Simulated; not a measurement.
Relaxation of a periodic cell of 13 atoms, Zn (host Zn, host structure hcp, interstitial Zn), to a largest force component of 0.03 eV/Å in at most 60 steps.

The calculation used DFT LDA, scalar-relativistic, plane waves, PAW. Settings: cutoff 420 eV, k mesh 5x3x4, gaussian smearing 0.05 eV, no spin polarisation.

```xyz
13
Lattice="5.3200 0.0000 0.0000 -3.9900 6.9109 0.0000 0.0000 0.0000 4.9370" Properties=species:S:1:pos:R:3:forces:R:3
Zn 0.000 0.000 0.000 -0.05 0.13 -0.06
Zn 0.000 1.536 2.468 -0.13 -0.23 0.09
Zn -1.330 2.304 0.000 -0.02 -0.25 -0.08
Zn -1.330 3.839 2.468 0.01 0.00 0.20
Zn -2.660 4.607 0.000 13.77 8.08 -7.99
Zn -2.660 6.143 2.468 0.15 0.26 0.09
Zn 2.660 0.000 0.000 0.05 0.06 0.02
Zn 2.660 1.536 2.468 0.12 -0.16 0.07
Zn 1.330 2.304 0.000 0.00 -16.00 -7.98
Zn 1.330 3.839 2.468 -0.04 0.02 18.97
Zn 0.000 4.607 0.000 -13.56 7.93 -7.80
Zn 0.000 6.143 2.468 -0.13 0.15 0.08
Zn 1.333 3.838 5.708 -0.17 0.02 4.40
```

Task: Where does it end, and by what steps?

Result: The forces met the threshold. The force dipped under the threshold on the way, but the program's further checks kept it going. Limits of this set-up: coarse k mesh, a small cell, in which the defect meets its images. After 20 steps the energy has fallen by 15.412 eV; Zn13 moved furthest, 1.33 Å. The start is strongly strained (largest force component 19 eV/Å), so its close contacts needn't be bonds. Parted: Zn2–Zn4 (2.66 → 3.50 Å), Zn2–Zn10 (2.66 → 3.65 Å), Zn5–Zn9 (2.66 → 3.85 Å), Zn7–Zn11 (2.66 → 3.76 Å), Zn8–Zn10 (2.66 → 3.75 Å). Joined: Zn1–Zn8 (3.94 → 2.58 Å), Zn1–Zn10 (3.94 → 2.60 Å), Zn2–Zn7 (3.94 → 2.54 Å), Zn5–Zn12 (3.94 → 2.79 Å), Zn6–Zn9 (3.94 → 2.90 Å), Zn7–Zn13 (4.13 → 2.55 Å).

```
step  energy less start (eV)  largest force component (eV/Å)  accepted
   0                  0.0000                          18.972       yes
   1                 -8.5830                           9.242       yes
   2                -12.2295                           4.662       yes
   3                -13.6918                           1.974       yes
   4                -14.2342                           0.946       yes
   5                -14.5526                           0.308       yes
   6                -14.7440                           0.175       yes
   7                -14.8854                           0.136       yes
   8                -14.9641                           0.091       yes
   9                -14.9927                           0.054       yes
  10                -15.0135                           0.065       yes
  11                -15.0258                           0.161       yes
  12                -15.0796                           0.141       yes
  13                -15.1769                           0.152       yes
  14                -15.2660                           0.151       yes
  15                -15.3711                           0.107       yes
  16                -15.4099                           0.021       yes
  17                -15.4099                           0.021       yes
  18                -15.4107                           0.042       yes
  19                -15.4123                           0.009       yes
  20                -15.4123                           0.009       yes
```

```xyz
13
Lattice="5.3200 0.0000 0.0000 -3.9900 6.9109 0.0000 0.0000 0.0000 4.9370" Properties=species:S:1:pos:R:3
Zn -0.586 -0.198 -0.620
Zn 0.091 1.031 1.540
Zn -1.434 2.553 0.129
Zn -1.382 3.954 2.777
Zn -2.407 4.983 0.366
Zn -2.387 6.416 2.981
Zn 2.231 0.559 0.254
Zn 3.321 1.437 2.909
Zn 0.773 2.161 -1.150
Zn 1.269 4.572 2.946
Zn 0.281 4.317 0.256
Zn -0.277 6.114 1.769
Zn 1.839 2.795 6.360
```

Run time: 4.6 min on 4 threads of Intel(R) Xeon(R) Platinum 8259CL CPU @ 2.50GHz (Skylake/Cascade Lake), with other jobs on the host, peak memory 1.1 GiB.
